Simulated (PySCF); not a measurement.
Isomers C6H9NO2Si:

A. `InChI=1S/C6H9NO2Si/c8-3-5-4-9-6(7-5)1-2-10/h3-4H,1-2H2,10H3`
B. SMILES COC([SiH2]CC(=C)C#N)=O
C. SMILES CC(=O)O[SiH2]n1cccc1
D. SMILES C=C[C@H](O[SiH2]C#N)C(C)=O

Spectrum 1. ¹H NMR (500 MHz, computed): δ 5.82 (m, 1H), 5.80 (m, 1H), 5.72 (m, 1H), 5.42 (d, 1H), 4.95 (d, 1H), 4.84 (d, 1H), 2.43 (s, 3H). ¹³C{¹H} NMR (computed): δ 216.2 (C), 147.2 (CH), 127.5 (CH2), 127.1 (C), 84.2 (CH), 25.6 (CH3).

Spectrum 2. ¹H NMR (500 MHz, computed): δ 10.26 (s, 1H), 8.38 (s, 1H), 3.50 (t, 3H), 3.22 (t, 2H), 1.20 (m, 2H). ¹³C{¹H} NMR (computed): δ 192.1 (CH), 170.1 (C), 149.2 (CH), 147.0 (C), 29.8 (CH2), 10.2 (CH2).

Spectrum 3. ¹H NMR (500 MHz, computed): δ 6.08 (m, 1H), 6.01 (m, 1H), 4.46 (t, 2H), 3.94 (s, 3H), 2.24 (t, 2H). ¹³C{¹H} NMR (computed): δ 187.5 (C), 137.1 (CH2), 126.7 (C), 123.6 (C), 52.8 (CH3), 23.6 (CH2).

Spectrum 4. ¹H NMR (500 MHz, computed): δ 6.81 (m, 2H), 6.66 (m, 2H), 5.68 (s, 2H), 2.31 (s, 3H). ¹³C{¹H} NMR (computed): δ 177.1 (C), 124.2 (CH), 118.0 (CH), 24.0 (CH3).

[PySCF 2.14: PBE0/pcSseg-1 with gauge-including orbitals; GFN2-xTB structure; a single conformation; one averaged value for each set of equivalent atoms; no solvent; non-relativistic]

Chemical shifts δ = σref − σ; ¹H, ¹³C against TMS, all at this level. Where no couplings were computed, multiplicities follow the n + 1 count of equivalent neighbours, and m marks all less simple cases (inequivalent or close neighbours, rings, F or P nearby). Shifts are as computed. Against solution values, carbons near 30 ppm lie about +3 ppm off and those near 130 ppm about +5 ppm. Of 1211 compounds with measured shifts, 218 miss one by over three times the rms of a fit or turn the order of signals round; such compounds aren't used in these exercises.

Which spectrum belongs to which compound?

## Answers

1–D, 2–A, 3–B, 4–C.

- Spectrum 1 (D): 6 ¹³C signals; δC 216.2 is a ketone carbonyl carbon; δC 147.2 is an alkene CH.
- Spectrum 2 (A): 6 ¹³C signals; δC 192.1 is an aldehyde carbonyl carbon; δC 29.8 is an sp3 CH2 on an aromatic ring.
- Spectrum 3 (B): 6 ¹³C signals; δC 137.1 is a terminal =CH2 carbon; δC 126.7 is a fully substituted alkene carbon.
- Spectrum 4 (C): 4 ¹³C signals; δC 24.0 is a methyl carbon α to a carbonyl; δH 6.81 is the hydrogen on an aromatic CH next to a ring nitrogen.

Run times: 4 timed runs behind this (PBE0/pcSseg-1 NMR shielding; inputs of 19 atoms) took 37 s to 1.8 min of wall time each, on one thread of Arm Neoverse N1 or Arm Neoverse V2. The hosts were shared, so the times are rough.
